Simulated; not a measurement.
Values are calculated unless marked as measured or tabulated.
Species: neutral molybdenum. Configuration: [Kr] 4d4.5 5s1 6s0.5 (fractional occupations, a model configuration). Code: a radial shooting solver on a logarithmic mesh with Libxc functionals. Model: Dirac Kohn-Sham, LDA (Slater exchange, Perdew-Wang correlation), spin-unpolarised, spherical densities, finite nucleus; open shells fill j = l - 1/2 first; Fermi nuclear charge, rms radius 4.4091 fm.

Radial electron density D(r) = 4 pi r^2 rho(r):

```
   r/bohr * D(r) (the largest magnitude, 65.4, reaches the edge; | marks zero)
 0.001197 |*
 0.001404 |*
 0.001661 | *
 0.001949 | *
 0.002288 |  *
 0.002706 |   *
 0.003176 |    *
 0.003727 |      *
 0.004373 |        *
 0.005173 |          *
 0.006071 |             *
 0.007124 |                 *
 0.008428 |                     *
  0.00989 |                         *
  0.01161 |                              *
  0.01373 |                                  *
  0.01611 |                                      *
  0.01891 |                                          *
  0.02219 |                                            *
  0.02625 |                                            *
   0.0308 |                                           *
  0.03614 |                                        *
  0.04276 |                                      *
  0.05018 |                                     *
  0.05888 |                                      *
  0.06965 |                                           *
  0.08174 |                                                *
  0.09592 |                                                     *
   0.1126 |                                                      *
   0.1332 |                                                  *
   0.1563 |                                            *
   0.1834 |                                     *
   0.2169 |                                 *
   0.2546 |                                   *
   0.2987 |                                       *
   0.3534 |                                         *
   0.4147 |                                    *
   0.4866 |                           *
   0.5711 |                  *
   0.6756 |           *
   0.7928 |         *
   0.9303 |         *
    1.101 |        *
    1.291 |       *
    1.516 |     *
    1.793 |   *
    2.104 | *
    2.469 | *
    2.897 |*
    3.427 |*
    4.022 *
     4.72 *
    5.583 *
    6.552 *
    7.689 *
    9.096 *
    10.67 *
    12.53 *
     14.7 *
    17.39 *
    20.41 *
    23.95 *
```

D(r) has 5 maxima, at r = 0.0248, 0.109, 0.340, 0.984, 9.24 bohr, and minima at 0.0498, 0.220, 0.852, 7.10 bohr, inside which lie 2.05, 11.13, 29.39, 41.56 electrons.

The run behind this took 0.11 s of wall time on one thread (processor not recorded).
